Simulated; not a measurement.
# Molecular dynamics of CH$_{9}$NSSi$_{2}$

Input file:

```yaml
crystal:
  periodic: [false, false, false]
  atoms:
    - { symbol: Si, position_ang: [-0.7742, 0.7395, -0.578] }
    - { symbol: "N", position_ang: [0.4527, 0.0871, 1.0278] }
    - { symbol: C, position_ang: [-0.0585, -0.854, 1.995] }
    - { symbol: S, position_ang: [-0.5448, 2.5929, 0.2876] }
    - { symbol: H, position_ang: [0.3248, 1.3921, 1.301] }
    - { symbol: H, position_ang: [-1.9991, 0.0108, -0.2356] }
    - { symbol: Si, position_ang: [0.2723, -0.001, -2.4963] }
    - { symbol: H, position_ang: [1.4133, -0.1178, 0.7789] }
    - { symbol: H, position_ang: [-1.0647, -0.5469, 2.2788] }
    - { symbol: H, position_ang: [0.5598, -0.8888, 2.896] }
    - { symbol: H, position_ang: [-0.109, -1.8598, 1.5676] }
    - { symbol: H, position_ang: [1.7271, 0.1671, -2.4404] }
    - { symbol: H, position_ang: [-0.2262, 0.7122, -3.6727] }
    - { symbol: H, position_ang: [0.0264, -1.4332, -2.7096] }
magnetization:
  spin_polarized: true
basis:
  gaussian: { orbitals: STO-3G }
hamiltonian:
  xc: pbe0
  dispersion: d4
md:
  timestep: 0.5
  n_steps: 150
  ensemble: nve
  temperature: 300.0
  initial_velocities: maxwell_boltzmann
  seed: 181767
```

Launched with:

```bash
$ dft run input.yaml --threads 1 --pin off --max-ram 2048MiB --backend cpu --events-out ev --progress --plain --runs-dir out
```

It starts from a rough guess of a transition structure, not a stationary point.

Output, in part (step lines, the closing report, with atoms numbered from 0):

```
md step     0: t =     0.00 fs  T =   300.0 K  F+E_penalty+E_count = -28915.57431728 eV  E_kin = 0.465336 eV  conserved = -28915.10898129 eV  (26 SCF iters)
md step     1: t =     0.50 fs  T =   293.6 K  F+E_penalty+E_count = -28915.56365358 eV  E_kin = 0.455351 eV  conserved = -28915.10830300 eV  (30 SCF iters)
md step     2: t =     1.00 fs  T =   298.2 K  F+E_penalty+E_count = -28915.57064784 eV  E_kin = 0.462534 eV  conserved = -28915.10811338 eV  (29 SCF iters)
md step     3: t =     1.50 fs  T =   315.8 K  F+E_penalty+E_count = -28915.59836193 eV  E_kin = 0.489920 eV  conserved = -28915.10844161 eV  (29 SCF iters)
md step     4: t =     2.00 fs  T =   343.6 K  F+E_penalty+E_count = -28915.64196559 eV  E_kin = 0.532995 eV  conserved = -28915.10897047 eV  (28 SCF iters)
[... lines left out ...]
Total energy: -28916.35203908 eV, -1062.6563372287 hartree
Atom 0 at    -0.370765     0.550916    -0.176924 Å, force    -1.080736     1.733370    -1.480768 eV/Å
Atom 1 at     0.353507    -0.746105     0.688454 Å, force    -2.310884    -0.423338     3.450005 eV/Å
Atom 2 at    -0.247117    -0.900714     2.098073 Å, force    -1.697730    -1.906212    -1.372674 eV/Å
Atom 3 at    -0.640443     2.759787    -0.114517 Å, force     0.575765    -0.427951     0.753601 eV/Å
Atom 4 at     0.269883     3.243773     0.784147 Å, force    -0.109332    -0.565873    -0.221818 eV/Å
Atom 5 at    -1.772453     0.226572     0.032598 Å, force     0.168626    -0.158431    -0.108421 eV/Å
Atom 6 at     0.160566     0.325657    -2.341715 Å, force     0.390662     0.631665    -0.392815 eV/Å
Atom 7 at     1.309088    -0.980452     0.847475 Å, force     2.774567     0.026652    -0.703775 eV/Å
Atom 8 at    -1.170608    -0.312371     2.047966 Å, force     0.086101     0.439380     0.889476 eV/Å
Atom 9 at     0.384249    -0.675330     2.969581 Å, force     0.256128     0.642997    -0.233815 eV/Å
Atom 10 at    -0.659224    -1.952407     2.304633 Å, force     1.030048     1.039445    -0.647957 eV/Å
Atom 11 at     1.338327     1.192264    -2.629571 Å, force    -0.821388    -0.823644     0.014374 eV/Å
Atom 12 at    -0.948696     0.736956    -3.211767 Å, force     0.506518    -0.146401     0.387554 eV/Å
Atom 13 at     0.442282    -1.063510    -2.586112 Å, force     0.231656    -0.061658    -0.332966 eV/Å
Dipole moment:     0.366063    -0.120045     0.359201 e Å
```

The steps, from the saved trajectory:

| time (fs) | T (K) | potential energy less start (eV) | conserved less start (meV/atom) |
| --- | --- | --- | --- |
| 0.0 | 300 | 0.000 | 0.00 |
| 2.5 | 376 | -0.119 | -0.03 |
| 5.0 | 532 | -0.362 | -0.09 |
| 7.5 | 508 | -0.324 | -0.11 |
| 10.0 | 611 | -0.483 | -0.03 |
| 12.5 | 813 | -0.799 | -0.26 |
| 15.0 | 587 | -0.443 | 0.15 |
| 17.5 | 892 | -0.922 | -0.25 |
| 20.0 | 788 | -0.759 | -0.10 |
| 22.5 | 850 | -0.859 | -0.43 |
| 25.0 | 684 | -0.595 | -0.01 |
| 27.5 | 641 | -0.528 | 0.10 |
| 30.0 | 1090 | -1.234 | -0.56 |
| 32.5 | 958 | -1.017 | 0.28 |
| 35.0 | 1338 | -1.617 | -0.43 |
| 37.5 | 1063 | -1.182 | 0.12 |
| 40.0 | 1128 | -1.287 | -0.17 |
| 42.5 | 961 | -1.027 | -0.09 |
| 45.0 | 1059 | -1.183 | -0.36 |
| 47.5 | 1085 | -1.219 | -0.14 |
| 50.0 | 945 | -0.999 | 0.06 |
| 52.5 | 1089 | -1.230 | -0.45 |
| 55.0 | 766 | -0.718 | 0.32 |
| 57.5 | 998 | -1.089 | -0.45 |
| 60.0 | 652 | -0.545 | 0.12 |
| 62.5 | 770 | -0.731 | -0.20 |
| 65.0 | 653 | -0.549 | -0.09 |
| 67.5 | 805 | -0.790 | -0.47 |
| 70.0 | 673 | -0.579 | 0.01 |
| 72.5 | 628 | -0.511 | -0.09 |
| 75.0 | 799 | -0.778 | -0.30 |

The run went to its last step. The conserved energy stayed within 0.58 meV per atom of its start (net change -0.3 meV per atom), so the integration is sound. The system heated up, since it started high on the potential surface and ran downhill. A run of 0.075 ps of so small a system gives no equilibrium averages. The orbitals stay closed-shell, which can raise the energy where a bond breaks towards radicals; this wasn't checked here. Limits of this set-up: minimal basis.

The step under study would form N2–H5 and break Si1–N2, S4–H5. These pairs go: N2–H5 1.34 → 3.99 Å, Si1–N2 2.12 → 1.72 Å, S4–H5 1.80 → 1.37 Å. In the last frame they stand as before the step (other bonds may differ from the relaxed reactants and products). It ends as one piece, CH9NSSi2. Pairs count as bonded within 1.25 times the sum of covalent radii (0.12 Å more for H–H).

Last frame:

```xyz
14
Properties=species:S:1:pos:R:3
Si -0.371 0.551 -0.177
N 0.353 -0.746 0.689
C -0.247 -0.901 2.098
S -0.640 2.760 -0.115
H 0.270 3.244 0.784
H -1.772 0.227 0.033
Si 0.161 0.326 -2.342
H 1.309 -0.981 0.848
H -1.171 -0.312 2.048
H 0.384 -0.675 2.970
H -0.659 -1.952 2.305
H 1.338 1.192 -2.630
H -0.949 0.737 -3.212
H 0.442 -1.063 -2.586
```

The run took 11 min on 1 CPU thread of a shared host.
